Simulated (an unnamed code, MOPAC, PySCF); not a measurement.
chlorogallium phthalocyanine, neutral singlet in the gas phase. The geometry has C4v symmetry (within 0.05 Å) and had no frequency check at the DFT level, so a distortion to lower symmetry isn't ruled out.

Cartesian coordinates (Å):
```xyz
58

Ga    -0.0002     0.0000     0.5776
N      1.9728    -0.0004     0.0792
N      2.3963     2.3953     0.0311
C      2.7792     1.1241     0.0363
C      2.7787    -1.1253     0.0363
C      4.1785     0.7074    -0.0249
C      4.1782    -0.7092    -0.0249
C      5.3766     1.4340    -0.0826
C      5.3759    -1.4363    -0.0826
C      6.5747     0.7064    -0.1348
C      6.5744    -0.7091    -0.1348
H      5.3618     2.5336    -0.0828
H      5.3607    -2.5358    -0.0829
H      7.5349     1.2427    -0.1763
H      7.5344    -1.2458    -0.1764
N      0.0004     1.9728     0.0786
N     -2.3953     2.3963     0.0296
C     -1.1241     2.7792     0.0351
C      1.1253     2.7787     0.0357
C     -0.7074     4.1784    -0.0265
C      0.7092     4.1781    -0.0260
C     -1.4340     5.3765    -0.0848
C      1.4363     5.3759    -0.0839
C     -0.7063     6.5746    -0.1372
C      0.7092     6.5743    -0.1368
H     -2.5335     5.3618    -0.0854
H      2.5359     5.3607    -0.0838
H     -1.2426     7.5348    -0.1793
H      1.2459     7.5343    -0.1785
N     -1.9729     0.0004     0.0781
N     -2.3963    -2.3953     0.0299
C     -2.7792    -1.1241     0.0348
C     -2.7787     1.1253     0.0347
C     -4.1784    -0.7074    -0.0271
C     -4.1781     0.7091    -0.0272
C     -5.3765    -1.4340    -0.0854
C     -5.3759     1.4363    -0.0856
C     -6.5746    -0.7064    -0.1382
C     -6.5743     0.7091    -0.1384
H     -5.3618    -2.5336    -0.0855
H     -5.3607     2.5358    -0.0859
H     -7.5348    -1.2427    -0.1803
H     -7.5343     1.2458    -0.1805
N     -0.0004    -1.9728     0.0787
N      2.3953    -2.3963     0.0310
C      1.1241    -2.7792     0.0358
C     -1.1253    -2.7787     0.0352
C      0.7074    -4.1784    -0.0260
C     -0.7091    -4.1781    -0.0263
C      1.4340    -5.3765    -0.0840
C     -1.4363    -5.3759    -0.0847
C      0.7064    -6.5746    -0.1369
C     -0.7091    -6.5743    -0.1372
H      2.5336    -5.3617    -0.0840
H     -2.5358    -5.3607    -0.0852
H      1.2427    -7.5348    -0.1786
H     -1.2458    -7.5343    -0.1792
Cl    -0.0008     0.0001     2.7832
```
Charge 0, multiplicity 1.

All levels are single points at this geometry (PBE-D3(BJ)/def2-SVP); Pople sets use spherical d functions. Orbital energies aren't observables, and empty levels follow the basis.

```csv
level,HOMO (eV),LUMO (eV),gap (eV),dipole (D),"vertical IE, Delta-SCF (eV)"
B3LYP-D3(BJ)/def2-SVP in the unnamed code,-5.35,-3.24,2.11,3.13,6.41
PBE-D3(BJ)/def2-SVP in the unnamed code,-5.07,-3.67,1.40,2.98,6.49
PBE0-D3(BJ)/def2-SVP in the unnamed code,-5.54,-3.23,2.30,3.18,–
HF/STO-3G in PySCF,-3.92,1.92,5.84,4.54,–
AM1 in MOPAC,-6.99,-2.48,4.51,3.01,–
PM3 in MOPAC,-7.28,-2.69,4.59,3.94,–
PM6 in MOPAC,-7.19,-2.72,4.46,3.45,–
PM7 in MOPAC,-7.09,-2.68,4.42,4.19,–
```

The unnamed code is an electronic-structure program.
